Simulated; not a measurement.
The numbers below are computed, except where a source is named.
Problem. Spin polarisation of the 6d3 shell in the seaborgium ion Sg2+. Start: [Rn] 5f14 6d(up 1.5, down 1.5) 7s(up 0.5, down 0.5); electrons of 6d are moved from spin down to spin up, other shells keep equal spins. Level of theory: scalar-relativistic Kohn-Sham, BLYP, spin-polarised, spherical densities, point nucleus (a radial shooting solver on a logarithmic mesh with Libxc functionals). Estimate the energy gained and the exchange splitting at a moment of 3 Bohr magnetons.

Solution. At moment 3 the spin-polarisation energy is -1.251 eV and the 6d exchange splitting 1.628 eV, that is 0.543 eV per Bohr magneton; E = -I m^2/4 would give I = 0.556 eV.

Time and hardware: of two timed runs behind this, the shorter took 0.35 s of wall time and the longer 0.37 s, on one thread (processor not recorded).
